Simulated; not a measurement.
Reaction (hydrogenolysis of the Si–C bond): `C#C[SiH2]P` + H₂ → `[SiH3]P` + acetylene

Program: an electronic-structure code. Geometries: PBE0-D4/def2-TZVP. ΔE: electronic, gas phase. CCSD(T)/CBS adds triple-zeta CCSD(T) − MP2 to the extrapolated MP2 energy (def2 sets, frozen cores). This one scheme is used for every species. DFT in def2-TZVPP. B3LYP here is the variant with VWN-RPA as its local correlation; programs differ in this. One conformer a species, not always the lowest.

`C#C[SiH2]P`:

Cartesian coordinates in Å:
```
C 2.492 0.428 0.255
C 1.352 0.050 0.366
Si -0.384 -0.490 0.492
P -1.648 0.979 -0.658
H 3.501 0.760 0.162
H -0.804 -0.454 1.915
H -0.484 -1.884 -0.010
H -1.232 0.471 -1.918
H -2.795 0.140 -0.604
```

H₂:

```xyz
2

H    -0.161   -0.202    0.269
H     0.161    0.202   -0.269
```

`[SiH3]P`:

Z-matrix (Å, degrees):
```
Si
P 1 2.255
H 1 1.487 2 113.9
H 1 1.486 2 108.0 3 -121.2
H 1 1.486 2 108.0 3 121.2
H 2 1.421 1 93.8 3 -46.7
H 2 1.421 1 93.8 3 47.0
```

`C#C`:

Cartesian coordinates in Å:
```
C 0.287 0.167 -0.498
C -0.287 -0.167 0.498
H 0.798 0.463 -1.384
H -0.798 -0.463 1.384
```

(1) Is it downhill or uphill in electronic energy at CCSD(T)/CBS, and by how much? (An estimate is asked.)

(2) What do these levels give: r2SCANh-D4, ωB97X-V, PBE0, B3LYP, LC-ωPBE, HF/def2-TZVPP? (Best estimate.)

Largest T1 diagnostic among the species: 0.014.

Results:

(1) The calculation gave: Uphill: ΔE = +18.2 kJ/mol.

(2) Computed: r2SCANh-D4 20.5, ωB97X-V 13.5, PBE0 12.2, B3LYP 9.3, LC-ωPBE 8.3, HF/def2-TZVPP -2.2 kJ/mol.

The D4 term adds +8.7 kJ/mol with B3LYP and +4.9 kJ/mol with PBE0; it sums over pairs of atoms, weighted by their polarisabilities, and B3LYP, whose exchange is more repulsive, gets the larger term. At CCSD(T), def2-SVP lies −12.9 kJ/mol from the extrapolated value and def2-TZVPP −2.3 kJ/mol. Leaving LDA and LC-ωPBE aside and taking each functional with its dispersion term where it has one, the values, not all of them listed here, spread over 12.6 kJ/mol, from CAM-B3LYP-D4 to revPBE-D4.

Wall times of runs on species here (2 to 9 atoms): CCSD(T)/def2-SVP single point (4 runs), 0.1 to 3.1 s each; PBE-D4/def2-TZVPP single point (4 runs), 0.1 to 3.5 s each; CAM-B3LYP-D4/def2-TZVPP single point (4 runs), 0.1 to 4.4 s each; r2SCANh-D4/def2-TZVPP single point (4 runs), 0.2 to 7 s each; CCSD(T)/def2-TZVPP single point (4 runs), 0.1 to 85 s each; PBE0-D4/def2-TZVP vibrational analysis (4 runs), 0.15 s to 2.7 min each. They ran on 2 threads of Arm Neoverse V1 (where recorded). Some hosts were shared, so the times are rough. The program was a development build.
